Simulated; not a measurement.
The gradient vanishes at this geometry of Ge(CH3)(OH)3 (point group C3).

```xyz
11

Ge     0.1121     0.2300     0.0805
O      0.2026     0.3252     1.8494
H     -0.1719     1.1498     2.1696
O      1.7633     0.4001    -0.5448
H      2.3801     0.6055     0.1624
O     -0.8140     1.6356    -0.4790
H     -0.2452     2.2667    -0.9272
C     -0.6918    -1.4177    -0.4954
H     -0.5657    -1.5300    -1.5722
H     -0.2143    -2.2555     0.0126
H     -1.7551    -1.4095    -0.2560
```
Charge 0, spin multiplicity 1.

Problem. Minimum or saddle, according to PBE0/def2-TZVP, restricted as run?

Solution. Minimum. Vibrational wavenumbers (cm⁻¹): 101, 103, 104, 203, 203, 251, 252, 260, 321, 625, 715, 719, 719, 806, 806, 899, 912, 912, 1272, 1450, 1450, 3075, 3172, 3172, 3891, 3891, 3892.
